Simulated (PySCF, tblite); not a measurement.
Isomers of C8H7N. All values are computed: GFN2-xTB (tblite) harmonic vibrations without scaling, gas phase. Errors from tens to a few hundred cm⁻¹ against measured bands are possible. One conformer each.

Electronic energies: PBE0/pcSseg-1 single points on the GFN2-xTB geometries (PySCF, gas phase).

| SMILES | electronic energy, lowest = 0 (kJ/mol) |
| --- | --- |
| N#CC1=CC=CC12CC2 | 214.6 |
| C#Cc1cccc(N)c1 | 197.5 |
| C=CC=C=C/C=C/C#N | 340.9 |
| c1ccc2[nH]ccc2c1 | 0.0 |
| C#CCc1ccncc1 | 240.0 |
| C=C1C=C(C)C(C#N)=C1 | 189.0 |
| C=C1C=C/C1=C/CC#N | 347.8 |
| C=CC#Cn1cccc1 | 323.2 |

How do GFN2-xTB zero-point energies change the relative energies?

| SMILES | ZPE (kJ/mol) | of it from modes above 1550 cm⁻¹ | electronic (kJ/mol) | with ZPE, lowest = 0 (kJ/mol) | lowest mode (cm⁻¹) | rings |
| --- | --- | --- | --- | --- | --- | --- |
| c1ccc2[nH]ccc2c1 | 330.9 | 151.5 | 0.0 | 0.0 | 206 | 2 |
| C=C1C=C(C)C(C#N)=C1 | 318.5 | 172.4 | 189.0 | 176.6 | 102 | 1 |
| C#Cc1cccc(N)c1 | 320.3 | 168.3 | 197.5 | 186.8 | 123 | 1 |
| N#CC1=CC=CC12CC2 | 323.8 | 154.1 | 214.6 | 207.4 | 111 | 2 |
| C#CCc1ccncc1 | 320.1 | 161.8 | 240.0 | 229.2 | 5i | 1 |
| C=CC#Cn1cccc1 | 319.2 | 164.7 | 323.2 | 311.4 | 51 | 1 |
| C=CC=C=C/C=C/C#N | 310.6 | 174.2 | 340.9 | 320.6 | 48 | 0 |
| C=C1C=C/C1=C/CC#N | 315.8 | 164.1 | 347.8 | 332.7 | 16 | 1 |

The zero-point energies span 20.3 kJ/mol, from `C=CC=C=C/C=C/C#N` to `c1ccc2[nH]ccc2c1`. Slightly imaginary modes are left out of the zero-point energy: `C#CCc1ccncc1` 5.3i cm⁻¹. The order is unchanged.

And how do the electronic energies of GFN2-xTB itself compare?

`c1ccc2[nH]ccc2c1` 0.0; `C=C1C=C(C)C(C#N)=C1` 245.2; `C#Cc1cccc(N)c1` 215.7; `N#CC1=CC=CC12CC2` 233.1; `C#CCc1ccncc1` 225.1; `C=CC#Cn1cccc1` 247.7; `C=CC=C=C/C=C/C#N` 416.8; `C=C1C=C/C1=C/CC#N` 393.0 kJ/mol, lowest = 0. Against the energies above, taken from the same isomer `c1ccc2[nH]ccc2c1`, the largest difference is 75.9 kJ/mol.

What do entropy and thermal enthalpy add at 298.15 K and 1 bar (rigid rotor, harmonic oscillator, one conformer each)?

| SMILES | point group | symmetry number | S (J/(mol K)) | H − H(0) (kJ/mol) | ZPE + H − H(0) − TS (kJ/mol) |
| --- | --- | --- | --- | --- | --- |
| c1ccc2[nH]ccc2c1 | Cs | 1 | 332.9 | 19.43 | 251.1 |
| C=C1C=C(C)C(C#N)=C1 | Cs | 1 | 379.7 | 25.30 | 230.6 |
| N#CC1=CC=CC12CC2 | Cs | 1 | 360.6 | 22.73 | 239.0 |
| C=CC#Cn1cccc1 | C1 | 1 | 386.5 | 25.17 | 229.1 |
| C=CC=C=C/C=C/C#N | C1 | 1 | 410.2 | 28.21 | 216.6 |

Not tabulated: `C#Cc1cccc(N)c1` (point group not settled); `C#CCc1ccncc1` (lowest mode only 5i cm⁻¹); `C=C1C=C/C1=C/CC#N` (lowest mode only 16 cm⁻¹).

Wall time of the runs with 16 atoms in the input, where recorded: PBE0/pcSseg-1 NMR shielding in PySCF (8 runs), 22 to 83 s each. They ran on one thread of various Arm Neoverse and Intel Xeon processors (where recorded). Each time covers all that its run computed. Some hosts were shared, so the times are rough.
